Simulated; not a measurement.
A set of 12 reactions (group exchange), with CCSD(T)/CBS values in kJ/mol:

```json
{"reaction": "`[BH2][GaH][O]CC` + `C[SiH3]` → `[BH2][GaH][SiH2]C` + `CCO`", "ΔE": "54.0"}
{"reaction": "`[OH][AlH][CH2]S` + `N/C=C\\F` → `[OH][AlH]/[CH]=C/F` + `NCS`", "ΔE": "0.1"}
{"reaction": "`[OH][GaH][OH]` + `[GaH3]` → `[OH][GaH][GaH2]` + H₂O", "ΔE": "18.5"}
{"reaction": "`O=CB[TeH]` + `C/C=N/C` → `C/C=N\\C[TeH]` + `BC=O`", "ΔE": "125.5"}
{"reaction": "`F[SiH2]CC[SiH3]` + `CC(=O)O` → `O=C(O)C[SiH2]F` + `CC[SiH3]`", "ΔE": "-5.9"}
{"reaction": "`N=C([SiH3])[TeH]` + CH₃NH₂ → `NC[TeH]` + `N=C[SiH3]`", "ΔE": "26.4"}
{"reaction": "`BCC(C)=S` + `[CH3][GaH2]` → `B[CH2][GaH][CH3]` + `CC=S`", "ΔE": "-51.7"}
{"reaction": "`B[SiH](N)[SiH2]F` + `N[BH][GeH3]` → `[BH2][GeH2][BH]N` + `N[SiH2][SiH2]F`", "ΔE": "-11.7"}
{"reaction": "`[F][GeH]([AlH2])[SiH3]` + `NC=O` → `NC(=O)[SiH3]` + `[F][GeH2][AlH2]`", "ΔE": "37.6"}
{"reaction": "`O=C([SiH3])[SeH]` + `SC1=NC1` → `[SeH]C1=NC1` + `O=C([SiH3])S`", "ΔE": "-1.2"}
{"reaction": "`C=C[CH2][GaH2]` + `O[SiH2]I` → `C=C[SiH](O)I` + `[CH3][GaH2]`", "ΔE": "-32.8"}
{"reaction": "`CB(N)O` + `O=C[SiH2]Cl` → `CB(N)[SiH2]Cl` + `O=CO`", "ΔE": "72.8"}
```

Program: an electronic-structure code. Geometries: PBE0-D4/def2-TZVP. ΔE: electronic, gas phase. CBS: MP2 limit from def2 TZ/QZ plus the TZ coupled-cluster correction, frozen cores. This one scheme is used for every species. Double bonds are as drawn, so ΔE can hold a change between cis and trans. DFT in def2-TZVPP. B3LYP here is the variant with VWN-RPA as its local correlation; programs differ in this. def2 core potentials past Kr. For Ga, Ge, I, Se, Te outer-core shells are correlated without core-valence functions, which leaves a few kJ/mol of doubt a bond. Scalar relativity is left out up to krypton. One conformer a species, not always the lowest.

Give the mean, mean absolute and largest difference (level minus CCSD(T)/CBS, kJ/mol) for: PBE-D4, B3LYP-D4, ωB97X-V, B2PLYP, B3LYP, HF/def2-TZVPP, MP2/def2-TZVPP, SCS-MP2/def2-TZVPP, CCSD/def2-TZVPP, CCSD(T)/def2-TZVPP, HF/def2-QZVPP, MP2/def2-QZVPP, SCS-MP2/def2-QZVPP, HF/CBS(def2). (Best estimate.)

The calculation gave: 
```json
{"level": "PBE-D4", "mean": "-0.5", "mean absolute": "8.0", "largest": "-24.5"}
{"level": "B3LYP-D4", "mean": "0.8", "mean absolute": "3.4", "largest": "-8.0"}
{"level": "ωB97X-V", "mean": "0.7", "mean absolute": "4.7", "largest": "11.3"}
{"level": "B2PLYP", "mean": "1.3", "mean absolute": "2.9", "largest": "8.9"}
{"level": "B3LYP", "mean": "0.7", "mean absolute": "2.8", "largest": "7.1"}
{"level": "HF/def2-TZVPP", "mean": "2.4", "mean absolute": "10.6", "largest": "-21.8"}
{"level": "MP2/def2-TZVPP", "mean": "1.4", "mean absolute": "3.7", "largest": "12.8"}
{"level": "SCS-MP2/def2-TZVPP", "mean": "1.3", "mean absolute": "4.0", "largest": "15.4"}
{"level": "CCSD/def2-TZVPP", "mean": "0.4", "mean absolute": "3.0", "largest": "7.7"}
{"level": "CCSD(T)/def2-TZVPP", "mean": "0.2", "mean absolute": "2.2", "largest": "7.5"}
{"level": "HF/def2-QZVPP", "mean": "2.9", "mean absolute": "11.1", "largest": "-22.4"}
{"level": "MP2/def2-QZVPP", "mean": "1.4", "mean absolute": "3.0", "largest": "9.0"}
{"level": "SCS-MP2/def2-QZVPP", "mean": "1.4", "mean absolute": "3.9", "largest": "12.5"}
{"level": "HF/CBS(def2)", "mean": "2.9", "mean absolute": "11.2", "largest": "-22.5"}
```

The largest T1 diagnostic in the set is 0.021, for `BC=O` (customary mark 0.02).

CCSD(T)/CBS is a level of theory with its own doubt, and the functionals carry their triple-zeta basis error, so these figures describe this set and don't rank the functionals.

Wall times of runs on species here (3 to 14 atoms): PBE-D4/def2-TZVPP single point (47 runs), 0.25 to 17 s each on 2 to 4 threads, plus one NVIDIA H100 GPU for one of the runs; B3LYP-D4/def2-TZVPP single point (47 runs), 0.25 to 28 s each on 2 to 4 threads, plus one NVIDIA H100 GPU for one of the runs; wB97X-V/def2-TZVPP single point (47 runs), 0.5 to 32 s each on 2 to 4 threads, plus one NVIDIA H100 GPU for one of the runs; PBE0-D4/def2-TZVP relaxation (47 runs), 0.8 s to 5.3 min each on 2 to 4 threads, plus one NVIDIA H100 GPU for one of the runs; CCSD(T)/def2-QZVPP single point (4 runs), 1.4 s to 8 min each on 2 threads, plus one NVIDIA H100 GPU for one of the runs; PBE0-D4/def2-TZVP vibrational analysis (37 runs), 0.8 s to 3 min each on 2 to 4 threads. They ran on various AMD EPYC, Arm Neoverse and Intel Xeon processors (where recorded). Some hosts and some GPUs were shared, and the program was a development build.
